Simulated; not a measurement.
Values are calculated unless marked as measured or tabulated.
Fl, 114 electrons, occupied as [Rn] 5f14 6d9 7s2 7p3 (a chosen configuration; the ground configuration is not known). Code: a radial shooting solver on a logarithmic mesh with Libxc functionals. Model: scalar-relativistic Kohn-Sham, LDA (Slater exchange, Perdew-Wang correlation), spin-unpolarised, spherical densities, finite nucleus; Fermi nuclear charge, rms radius 6.1 fm (estimated from 0.836 A^(1/3) + 0.57 fm).

Radial electron density D(r) = 4 pi r^2 rho(r):

```
   r/bohr * D(r) (the largest magnitude, 240, reaches the edge; | marks zero)
0.0008349 |              *
 0.001159 |                   *
 0.001596 |                         *
 0.002198 |                               *
 0.003027 |                                     *
 0.004168 |                                        *
 0.005787 |                                        *
 0.007969 |                                     *
  0.01097 |                                  *
  0.01511 |                                    *
  0.02081 |                                              *
  0.02866 |                                                      *
  0.03979 |                                                 *
  0.05479 |                                           *
  0.07546 |                                                   *
   0.1039 |                                                  *
   0.1431 |                                     *
   0.1986 |                                          *
   0.2736 |                               *
   0.3767 |                 *
   0.5188 |                 *
   0.7145 |          *
   0.9918 |     *
    1.366 |  *
    1.881 | *
     2.59 |*
    3.567 *
    4.952 *
    6.819 *
    9.391 *
```

D(r) has 5 maxima, at r = 0.00493, 0.0301, 0.0885, 0.207, 0.475 bohr, and minima at 0.0118, 0.0535, 0.150, 0.392 bohr, inside which lie 1.77, 10.43, 30.25, 62.87 electrons.

Timing: the run behind this took 0.26 s of wall time on one thread (processor not recorded).
